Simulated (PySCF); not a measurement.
Computed with TPSSh-D3(BJ)/def2-TZVP // B3LYP-D3(BJ)/def2-TZVP run with PySCF 2.14.0.

```python
import json, numpy as np
from pyscf import gto, dft
from fastk import lowrank_exchange
atoms = """
O     -0.851913    -1.675678    -0.004828
C     -0.432989    -0.354056    -0.010134
Si    -1.571874     0.949181    -0.103788
Si     1.392445     0.007499     0.092804
H     -0.124853    -2.259361    -0.250759
H     -1.062073     2.318527     0.041322
H     -3.033072     0.759910    -0.099141
H      1.962226    -0.452428     1.385357
H      1.623879     1.457722    -0.074517
H      2.098224    -0.751315    -0.976314
"""
def scf(charge, spin, dm0=None):
    mol = gto.M(atom=atoms, basis='def2-tzvp', ecp={}, charge=charge, spin=spin, verbose=4, max_memory=5040)
    mf = dft.KS(mol, xc='tpssh').density_fit(auxbasis="def2-universal-jkfit")
    mf.disp = 'd3bj'
    mf.grids.level = 3
    mf.conv_tol = 1e-8
    mf.max_cycle = 60
    mf.kernel(dm0)
    if not mf.converged:
        mf = mf.newton().run(mf.mo_coeff, mf.mo_occ).undo_soscf()
    return mf
mf = scf(0, 0)
lowrank_exchange(mf)  # same exchange matrices as the stock routine, built faster for response steps
e, occ = np.ravel(mf.mo_energy), np.ravel(mf.mo_occ)
ev = 27.211386245988
occupied, empty = np.sort(e[occ > 0]) * ev, np.sort(e[occ == 0]) * ev
print("highest occupied levels (eV):", np.round(occupied[-6:], 3))
print("lowest empty levels (eV):", np.round(empty[:6], 3))
res = dict(converged=bool(mf.converged), energy=mf.e_tot, dispersion=float(mf.get_dispersion()) if mf.do_disp() else 0.0, nlc=bool(mf.do_nlc()), nao=mf.mol.nao, cycles=mf.cycles,
           occupied=occupied[-8:].tolist(), empty=empty[:8].tolist(), dipole=mf.dip_moment().tolist(), s2=float(mf.spin_square()[0]),
           mulliken=mf.mulliken_pop(verbose=3)[1].tolist(), meta_lowdin=mf.mulliken_meta(verbose=3)[1].tolist())
mf.grids = dft.gen_grid.Grids(mf.mol).set(level=2).build()  # coarser grid for the response steps
for singlet, n in ((True, 6), (False, 3)):
    td = mf.TDA(); td.singlet = singlet; td.nstates = n; td.conv_tol = 1e-4; td.kernel(); td.analyze(verbose=3)
    res["singlets" if singlet else "triplets"] = dict(e=(td.e * ev).tolist(), converged=np.ravel(td.converged).tolist(), f=td.oscillator_strength().tolist() if singlet else None)
dm = mf.make_rdm1()
res["vertical"] = []
for charge, spin in [(1, 1)]:
    ion = scf(charge, spin, np.array([dm / 2, dm / 2]) if dm.ndim == 2 else dm.sum(0))
    res["vertical"].append(dict(charge=charge, spin=spin, energy=ion.e_tot, converged=bool(ion.converged), s2=float(ion.spin_square()[0]), homo=float(np.ravel(ion.mo_energy)[np.ravel(ion.mo_occ) > 0].max() * ev)))
json.dump(res, open("result.json", "w"))
```

Output (fastk is a local helper that only speeds up exchange builds; the second block of atomic charges is the meta-Löwdin one):

```
nuclear repulsion = 203.623174303734
number of shells = 72
number of NR pGTOs = 266
number of NR cGTOs = 172
basis = def2-tzvp
ecp = {}

******** <class 'pyscf.df.df_jk.DFRKS'> ********
method = DFRKS
initial guess = minao
damping factor = 0
level_shift factor = 0
DIIS = <class 'pyscf.scf.diis.CDIIS'>
diis_start_cycle = 1
diis_space = 8
diis_damp = 0
SCF conv_tol = 1e-08
SCF conv_tol_grad = None
SCF max_cycles = 60
direct_scf = False
XC library pyscf.dft.libxc version 7.1.2
    S. Lehtola, C. Steigemann, M. J. T. Oliveira, and M. A. L. Marques,  SoftwareX 7, 1–5 (2018)
XC functionals = tpssh
    V. N. Staroverov, G. E. Scuseria, J. Tao, and J. P. Perdew,  J. Chem. Phys. 119, 12129 (2003)
radial grids:
    Treutler-Ahlrichs [JCP 102, 346 (1995); DOI:10.1063/1.469408] (M4) radial grids

becke partition: Becke, JCP 88, 2547 (1988); DOI:10.1063/1.454033
grids dens level: 3
symmetrized grids: False
small_rho_cutoff = 0
Initial guess from minao.
tot grids = 125408
******** <class 'pyscf.df.df.DF'> ********
auxbasis = def2-universal-jkfit
Calc dispersion correction with DFTD3.
Parameters: xc=tpssh, version=d3bj, atm=False
init E= -696.071922432623
  HOMO = -0.243172469107705  LUMO = -0.102632092453057  gap/eV = 3.82430
cycle= 1 E= -695.863166734947  delta_E= 0.209  |g|= 0.695  |ddm|= 2.41
  HOMO = -0.127280881282426  LUMO = -0.0065395612622933  gap/eV = 3.28554
cycle= 2 E= -695.258397253168  delta_E= 0.605  |g|= 1.65  |ddm|= 1.78
  HOMO = -0.193563380231282  LUMO = -0.0551236511775857  gap/eV = 3.76714
cycle= 3 E= -695.958476537491  delta_E= -0.7  |g|= 0.158  |ddm|=  1.5
  HOMO = -0.201692041232278  LUMO = -0.066835833746353  gap/eV = 3.66962
cycle= 4 E= -695.965239308686  delta_E= -0.00676  |g|= 0.0712  |ddm|= 0.215
  HOMO = -0.197203564605758  LUMO = -0.0612664668918299  gap/eV = 3.69904
cycle= 5 E= -695.966817366417  delta_E= -0.00158  |g|= 0.0213  |ddm|= 0.0814
  HOMO = -0.198160595127  LUMO = -0.0616205127004079  gap/eV = 3.71544
cycle= 6 E= -695.966881870494  delta_E= -6.45e-05  |g|= 0.0127  |ddm|= 0.0229
  HOMO = -0.198867834748775  LUMO = -0.0620501993470484  gap/eV = 3.72300
cycle= 7 E= -695.966933485553  delta_E= -5.16e-05  |g|= 0.00223  |ddm|= 0.0099
  HOMO = -0.198765657125819  LUMO = -0.0618898331425015  gap/eV = 3.72458
cycle= 8 E= -695.966934651511  delta_E= -1.17e-06  |g|= 0.00056  |ddm|= 0.00198
  HOMO = -0.198783865505725  LUMO = -0.0619108964851236  gap/eV = 3.72450
cycle= 9 E= -695.966934749261  delta_E= -9.77e-08  |g|= 0.000112  |ddm|= 0.000513
  HOMO = -0.19879068994824  LUMO = -0.061916338125144  gap/eV = 3.72454
cycle= 10 E= -695.966934753052  delta_E= -3.79e-09  |g|= 1.67e-05  |ddm|= 0.000102
  HOMO = -0.198786640708676  LUMO = -0.0619126285885372  gap/eV = 3.72453
Extra cycle  E= -695.966934753055  delta_E= -2.73e-12  |g|= 1.63e-05  |ddm|= 3.2e-05
converged SCF energy = -695.966934753055
highest occupied levels (eV): [-10.269  -9.78   -9.171  -9.06   -7.775  -5.409]
lowest empty levels (eV): [-1.685 -0.325  0.443  0.615  1.353  1.425]
Calc dispersion correction with DFTD3.
Parameters: xc=tpssh, version=d3bj, atm=False
Dipole moment(X, Y, Z, Debye):  0.38893, -0.05897, -0.35135
 ** Mulliken atomic charges  **
charge of    0O =     -0.38720
charge of    1C =     -0.07912
charge of    2Si =      0.08418
charge of    3Si =      0.13014
charge of    4H =      0.31833
charge of    5H =      0.01171
charge of    6H =      0.00611
charge of    7H =     -0.02622
charge of    8H =     -0.02197
charge of    9H =     -0.03597
 ** Mulliken atomic charges  **
charge of    0O =     -0.45232
charge of    1C =     -0.30829
charge of    2Si =      0.36552
charge of    3Si =      0.49245
charge of    4H =      0.34625
charge of    5H =     -0.06470
charge of    6H =     -0.06557
charge of    7H =     -0.10928
charge of    8H =     -0.08971
charge of    9H =     -0.11435
tot grids = 78504

******** <class 'pyscf.tdscf.rks.TDA'> for <class 'pyscf.df.df_jk.DFRKS'> ********
nstates = 6 singlet
deg_eia_thresh = 1.000e-03
wfnsym = None
conv_tol = 0.0001
eigh lindep = 1e-12
eigh level_shift = 0
eigh max_cycle = 100

Excitation energies (eV)
[4.53292792 4.79425524 5.37264399 5.51368533 5.76149771 6.24415287]

** Singlet excitation energies and oscillator strengths **
Excited State   1:      4.53293 eV    273.52 nm  f=0.0182
Excited State   2:      4.79426 eV    258.61 nm  f=0.4321
Excited State   3:      5.37264 eV    230.77 nm  f=0.0043
Excited State   4:      5.51369 eV    224.87 nm  f=0.0041
Excited State   5:      5.76150 eV    215.19 nm  f=0.0556
Excited State   6:      6.24415 eV    198.56 nm  f=0.0017

******** <class 'pyscf.tdscf.rks.TDA'> for <class 'pyscf.df.df_jk.DFRKS'> ********
nstates = 3 triplet
deg_eia_thresh = 1.000e-03
wfnsym = None
conv_tol = 0.0001
eigh lindep = 1e-12
eigh level_shift = 0
eigh max_cycle = 100

Excitation energies (eV)
[2.15823636 4.30302628 4.68901555]

** Triplet excitation energies and oscillator strengths **
Excited State   1:      2.15824 eV    574.47 nm  f=0.0000
Excited State   2:      4.30303 eV    288.13 nm  f=0.0000
Excited State   3:      4.68902 eV    264.41 nm  f=0.0000

nuclear repulsion = 203.623174303734
number of shells = 72
number of NR pGTOs = 266
number of NR cGTOs = 172
basis = def2-tzvp
ecp = {}

******** <class 'pyscf.df.df_jk.DFUKS'> ********
method = DFUKS
initial guess = minao
damping factor = 0
level_shift factor = 0
DIIS = <class 'pyscf.scf.diis.CDIIS'>
diis_start_cycle = 1
diis_space = 8
diis_damp = 0
SCF conv_tol = 1e-08
SCF conv_tol_grad = None
SCF max_cycles = 60
direct_scf = False
number electrons alpha = 24  beta = 23
XC library pyscf.dft.libxc version 7.1.2
    S. Lehtola, C. Steigemann, M. J. T. Oliveira, and M. A. L. Marques,  SoftwareX 7, 1–5 (2018)
XC functionals = tpssh
    V. N. Staroverov, G. E. Scuseria, J. Tao, and J. P. Perdew,  J. Chem. Phys. 119, 12129 (2003)
radial grids:
    Treutler-Ahlrichs [JCP 102, 346 (1995); DOI:10.1063/1.469408] (M4) radial grids

becke partition: Becke, JCP 88, 2547 (1988); DOI:10.1063/1.454033
grids dens level: 3
symmetrized grids: False
small_rho_cutoff = 0
tot grids = 125408
******** <class 'pyscf.df.df.DF'> ********
auxbasis = def2-universal-jkfit
Calc dispersion correction with DFTD3.
Parameters: xc=tpssh, version=d3bj, atm=False
init E= -695.966934753055
  alpha nocc = 24  HOMO = -0.198790553820899  LUMO = -0.0619156995037287
  beta  nocc = 23  HOMO = -0.285718858993434  LUMO = -0.198790553820906

WARN: HOMO -0.198790553820899 >= LUMO -0.198790553820906

cycle= 1 E= -695.641847843952  delta_E= 0.325  |g|= 0.222  |ddm|= 0.492
  alpha nocc = 24  HOMO = -0.500118476029847  LUMO = -0.311844387841944
  beta  nocc = 23  HOMO = -0.521941082437523  LUMO = -0.453407626756722
  HOMO = -0.50011847603  LUMO = -0.453407626757  gap/eV = 1.27107
cycle= 2 E= -695.595933205796  delta_E= 0.0459  |g|= 0.377  |ddm|= 0.534
  alpha nocc = 24  HOMO = -0.456783479215154  LUMO = -0.267667503531392
  beta  nocc = 23  HOMO = -0.507900219351111  LUMO = -0.389134636179151
  HOMO = -0.456783479215  LUMO = -0.389134636179  gap/eV = 1.84082
cycle= 3 E= -695.678621249583  delta_E= -0.0827  |g|= 0.0466  |ddm|= 0.28
  alpha nocc = 24  HOMO = -0.449033501378381  LUMO = -0.25545660863493
  beta  nocc = 23  HOMO = -0.502836188698941  LUMO = -0.376894379884533
  HOMO = -0.449033501378  LUMO = -0.376894379885  gap/eV = 1.96301
cycle= 4 E= -695.679656440368  delta_E= -0.00104  |g|= 0.0282  |ddm|= 0.0677
  alpha nocc = 24  HOMO = -0.449329134654718  LUMO = -0.255510149198997
  beta  nocc = 23  HOMO = -0.500217490527877  LUMO = -0.375090321337233
  HOMO = -0.449329134655  LUMO = -0.375090321337  gap/eV = 2.02014
cycle= 5 E= -695.679907871884  delta_E= -0.000251  |g|= 0.0174  |ddm|= 0.0221
  alpha nocc = 24  HOMO = -0.44930683907436  LUMO = -0.254693804305965
  beta  nocc = 23  HOMO = -0.499879867252312  LUMO = -0.374136364235426
  HOMO = -0.449306839074  LUMO = -0.374136364235  gap/eV = 2.04549
cycle= 6 E= -695.680023378965  delta_E= -0.000116  |g|= 0.00414  |ddm|= 0.01
  alpha nocc = 24  HOMO = -0.44979421132691  LUMO = -0.254728079734988
  beta  nocc = 23  HOMO = -0.500545570202036  LUMO = -0.374101185281383
  HOMO = -0.449794211327  LUMO = -0.374101185281  gap/eV = 2.05971
cycle= 7 E= -695.680031928556  delta_E= -8.55e-06  |g|= 0.00119  |ddm|= 0.00387
  alpha nocc = 24  HOMO = -0.449894291932821  LUMO = -0.254774264663702
  beta  nocc = 23  HOMO = -0.500416382832682  LUMO = -0.374093232300879
  HOMO = -0.449894291933  LUMO = -0.374093232301  gap/eV = 2.06265
cycle= 8 E= -695.680032968028  delta_E= -1.04e-06  |g|= 0.000285  |ddm|= 0.00138
  alpha nocc = 24  HOMO = -0.449922527867201  LUMO = -0.254775382668967
  beta  nocc = 23  HOMO = -0.500444634006397  LUMO = -0.374099210188795
  HOMO = -0.449922527867  LUMO = -0.374099210189  gap/eV = 2.06326
cycle= 9 E= -695.680033034173  delta_E= -6.61e-08  |g|= 0.000116  |ddm|= 0.000384
  alpha nocc = 24  HOMO = -0.449912672281492  LUMO = -0.254764795786045
  beta  nocc = 23  HOMO = -0.500433793028551  LUMO = -0.374087312080675
  HOMO = -0.449912672281  LUMO = -0.374087312081  gap/eV = 2.06331
cycle= 10 E= -695.680033044421  delta_E= -1.02e-08  |g|= 4.34e-05  |ddm|= 0.000135
  alpha nocc = 24  HOMO = -0.449910638522461  LUMO = -0.254765949890889
  beta  nocc = 23  HOMO = -0.500431929612938  LUMO = -0.374087884818671
  HOMO = -0.449910638522  LUMO = -0.374087884819  gap/eV = 2.06324
cycle= 11 E= -695.68003304592  delta_E= -1.5e-09  |g|= 2.45e-05  |ddm|= 6.13e-05
  alpha nocc = 24  HOMO = -0.44991896518053  LUMO = -0.254771590692698
  beta  nocc = 23  HOMO = -0.50043936703251  LUMO = -0.374096468347652
  HOMO = -0.449918965181  LUMO = -0.374096468348  gap/eV = 2.06324
Extra cycle  E= -695.680033045565  delta_E= 3.55e-10  |g|= 3.78e-05  |ddm|= 4.57e-05
converged SCF energy = -695.680033045565  <S^2> = 0.75392845  2S+1 = 2.0039246
```

Cost: about 9 core-minutes (a rough figure).
